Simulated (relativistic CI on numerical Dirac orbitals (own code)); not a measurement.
**Forbidden transitions in Md XCIX**

These numbers are calculated, not measured: Dirac-Coulomb-Breit CI, separate exchange-only KLI orbitals for each configuration, model QED, unscaled Slater integrals (own radial code, finite nucleus).

Configuration list (outside the closed core 1s2): 2s, 2p, 3s, 3p, 3d, 4s, 4p, 4d, 4f, 5s, 5p, 5d, 5f, 5g. Levels of other configurations are missing.

| λ vac (Å) | Lower | Upper | Type | A (s⁻¹) | log gf |
| --- | --- | --- | --- | --- | --- |
| 0.3466 | 2p 2P°_1/2 [2] | 5f 2F°_5/2 [20] | E2 | 2.90e+13 | -2.50 |
| 0.3790 | 2p 2P°_1/2 [2] | 4f 2F°_5/2 [13] | E2 | 4.05e+13 | -2.28 |
| 0.4256 | 2p 2P°_3/2 [3] | 5f 2F°_7/2 [23] | E2 | 3.47e+13 | -2.12 |
| 0.4747 | 2p 2P°_3/2 [3] | 4f 2F°_7/2 [15] | E2 | 5.13e+13 | -1.86 |
| 1.2252 | 3d 2D_3/2 [7] | 5g 2G_7/2 [22] | E2 | 9.71e+12 | -1.76 |
| 1.2815 | 3d 2D_5/2 [8] | 5g 2G_9/2 [24] | E2 | 1.04e+13 | -1.59 |

Terms are leading LS components. Brackets give the number of a level in order of energy, since labels repeat. The list gives strong lines, with weight on those to low levels. Levels whose partners in the same complex of configurations lie outside the list can be far off, and so can their lines. Rates are taken at the computed energies, electric ones in the length gauge.

At this charge energies of transitions that change n are usually good to better than 1 %, and those within a shell (Δn = 0) to a few per cent.

Run time: the run behind this took 0.8 s on one thread (processor not recorded).
